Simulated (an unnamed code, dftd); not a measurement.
Species: C3H8S, charge 0, singlet. C3H8S (SMILES CCCS).
B3LYP-D3(BJ)/def2-TZVP minimum from the unnamed code:
```
C
H 1 1.0922
H 1 1.0938 2 106.37
C 1 1.5232 2 109.02 3 117.51
H 4 1.0908 1 111.06 2 -179.23
H 4 1.0920 5 107.05 1 120.69
C 1 1.5275 2 110.32 3 -118.99
H 7 1.0912 1 111.08 2 58.58
H 7 1.0925 8 107.75 1 -122.13
H 7 1.0925 8 107.75 9 -115.92
S 4 1.8277 5 109.07 6 112.19
H 11 1.3437 4 96.79 5 62.42
```

Quantity: enthalpy of formation at 298 K (by atomisation, with harmonic B3LYP-D3(BJ) thermal terms and the atoms' measured values of the G2/97 table; no spin-orbit terms), in kcal/mol. UHF or UKS for unpaired electrons; spin-orbit terms are left out. Cores are frozen in correlated methods. Rows without X2C or -DK are non-relativistic. CBS(X,Y): correlation extrapolated as X^-3, Hartree-Fock from the larger set. A bracket is a step between two methods taken in the basis named. The functionals are non-relativistic, so their misses hold any scalar relativity. Double hybrids freeze cores in their MP2 part. 'core' is core correlation in cc-pwCVTZ (1s frozen past Ne), 'X2C' scalar relativity in cc-pVTZ-DK, both at CCSD(T). For partners of very few electrons the exact lower level stands in for a higher one.

Measured: -16.2 kcal/mol, -67.8 kJ/mol (CRC Handbook, as tabulated in the package chemicals); atomic spin-orbit terms, which the calculations lack, would raise the computed values.

| level | program | enthalpy of formation at 298 K (kcal/mol) | error against that value |
|---|---|---|---|
| HF/cc-pV(D+d)Z | unnamed code | 260.2 | 276.4 |
| HF/cc-pV(T+d)Z | unnamed code | 249.1 | 265.3 |
| CAM-B3LYP-D3(BJ)/def2-TZVPD | unnamed code + dftd3 | -18.2 | -2.0 |
| wB97M-V/def2-TZVPD | unnamed code | -18.5 | -2.3 |
| B2PLYP-D4/def2-TZVPD | unnamed code + dftd4 | -4.0 | 12.2 |
| B2GP-PLYP-D4/def2-TZVPD | unnamed code + dftd4 | -0.8 | 15.4 |
| CCSD/cc-pV(T+d)Z | unnamed code | 20.2 | 36.4 |
| CCSDT(Q)/cc-pV(D+d)Z | unnamed code | 55.4 | 71.6 |
| CCSD(T)/CBS(cc-pV(T+d)Z,cc-pV(Q+d)Z) + [CCSDT(Q) - CCSD(T)]/cc-pV(D+d)Z + core + X2C | unnamed code | -19.2 | -3.0 |

The highest level lies 3.0 kcal/mol below the tabulated value, which was not checked at its source. The missing atomic spin-orbit terms account for part of that; the basis extrapolation and the harmonic thermal terms are also approximate.
